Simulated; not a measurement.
Results of a calculation; reference values are marked as such.
U2+, 90 electrons, occupied as [Rn] 5f4. Level of theory: scalar-relativistic Kohn-Sham, BLYP, spin-unpolarised, spherical densities, point nucleus (a radial shooting solver on a logarithmic mesh with Libxc functionals).

Unscreened Slater integrals over Kohn-Sham orbitals (eV). Empty in this configuration: 7s.

| integral | value |
|---|---|
| F0(5f,5f) | 16.199 |
| F2(5f,5f) | 7.7621 |
| F4(5f,5f) | 4.9653 |
| F6(5f,5f) | 3.6082 |
| F0(5f,6p) | 14.271 |
| F2(5f,6p) | 6.6445 |
| G2(5f,6p) | 4.9990 |
| G4(5f,6p) | 3.5693 |
| F0(5f,6s) | 16.231 |
| G3(5f,6s) | 5.4550 |
| F0(5f,5d) | 19.975 |
| F2(5f,5d) | 8.8374 |
| F4(5f,5d) | 5.5281 |
| G1(5f,5d) | 10.075 |
| G3(5f,5d) | 6.1742 |
| G5(5f,5d) | 4.3861 |
| F0(5f,7s) | 8.3604 |
| G3(5f,7s) | 0.78533 |
| F0(6p,6p) | 13.310 |
| F2(6p,6p) | 7.2692 |
| F0(6p,6s) | 14.580 |
| G1(6p,6s) | 9.0429 |
| F0(6p,5d) | 16.294 |
| F2(6p,5d) | 5.3481 |
| G1(6p,5d) | 1.5933 |
| G3(6p,5d) | 1.5082 |
| F0(6p,7s) | 8.1895 |
| G1(6p,7s) | 0.91732 |
| F0(6s,6s) | 16.489 |
| F0(6s,5d) | 19.440 |
| G2(6s,5d) | 3.4001 |
| F0(6s,7s) | 8.4124 |
| G0(6s,7s) | 0.38310 |
| F0(5d,5d) | 27.610 |
| F2(5d,5d) | 14.628 |
| F4(5d,5d) | 9.9537 |
| F0(5d,7s) | 8.7797 |
| G2(5d,7s) | 0.33893 |
| F0(7s,7s) | 6.7897 |

Derived for the open shells (J is the average intra-shell exchange parameter used in DFT+U). 5f: F4/F2 = 0.640, F6/F2 = 0.465, J = (286 F2 + 195 F4 + 250 F6)/6435 = 0.6356 eV.

Timing: the calculation behind this needed 0.27 s of wall time on one thread (processor not recorded).
